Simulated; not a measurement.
Reactions of C2H8BFSi (`BC(C)(F)[SiH3]`).

Isolated molecules relaxed with PBE0-D4/def2-TZVP; ΔE leaves out vibrations. CBS: MP2 limit from def2 TZ/QZ plus the TZ coupled-cluster correction, frozen cores. This one scheme is used for every species. Functionals use def2-TZVPP. For Br outer-core shells are correlated without core-valence functions, which leaves a few kJ/mol of doubt a bond. Scalar relativity is left out up to krypton. Each species was taken in one conformer, which may not be the lowest. Close contacts that the SMILES don't draw, and that count in the energies: H···Al 2.01 Å in `B[C](C)([AlH2])[SiH3]`.

```
                                                           reaction  CCSD(T)/CBS(def2) (kcal/mol)
        `BC(C)(F)[SiH3]` + `B[SiH2]O` → `BO[SiH2]B` + `CC(F)[SiH3]`                         -31.8
        `BC(C)(F)[SiH3]` + `[AlH3]` → `B[C](C)([AlH2])[SiH3]` + H–F                         -37.0
                `BC(C)(F)[SiH3]` + `CCBS` → `CCBS[SiH3]` + `BC(C)F`                             ?
                `BC(C)(F)[SiH3]` + `C#N` → `BC(C)([SiH3])C#N` + H–F                         -24.0
                        `BC(C)(F)[SiH3]` + H₂ → `CC(F)[SiH3]` + BH₃                          -1.2
                        `BC(C)(F)[SiH3]` + H₂ → `BC(F)[SiH3]` + CH₄                             ?
              `BC(C)(F)[SiH3]` + `FCBr` → `FC([SiH3])Br` + `BC(C)F`                             ?
        `BC(C)(F)[SiH3]` + `N[SiH2]F` → `BN[SiH2]F` + `CC(F)[SiH3]`                         -29.5
        `BC(C)(F)[SiH3]` + `C=C(S)Cl` → `BSC(=C)Cl` + `CC(F)[SiH3]`                         -21.9
`BC(C)(F)[SiH3]` + `O[Si](O)(O)O` → `BO[Si](O)(O)O` + `CC(F)[SiH3]`                         -28.8
```

Fill in the missing values. (An estimate is asked.)

Computed: `BC(C)(F)[SiH3]` + `CCBS` → `CCBS[SiH3]` + `BC(C)F`: -14.4 kcal/mol; `BC(C)(F)[SiH3]` + H₂ → `BC(F)[SiH3]` + CH₄: -15.1 kcal/mol; `BC(C)(F)[SiH3]` + `FCBr` → `FC([SiH3])Br` + `BC(C)F`: +1.9 kcal/mol.

Largest T1 diagnostic: 0.014, for `C#N`.

Wall-clock times of runs on species here (2 to 15 atoms): PBE0-D4/def2-TZVPP single point (24 runs), 0.05 to 5 s each on 2 to 4 threads; PBE0-D4/def2-TZVP relaxation (24 runs), 0.15 to 77 s each on 2 to 4 threads; CCSD(T)/def2-TZVPP single point (24 runs), 0.1 s to 16 min each on 2 to 4 threads, plus one NVIDIA H100 GPU for 2 of the runs; PBE0-D4/def2-TZVP vibrational analysis (22 runs), 0.15 s to 6.5 min each on 2 to 4 threads. They ran on various AMD EPYC, Arm Neoverse and Intel Xeon processors (where recorded). Some hosts and some GPUs were shared, and the program was a development build.
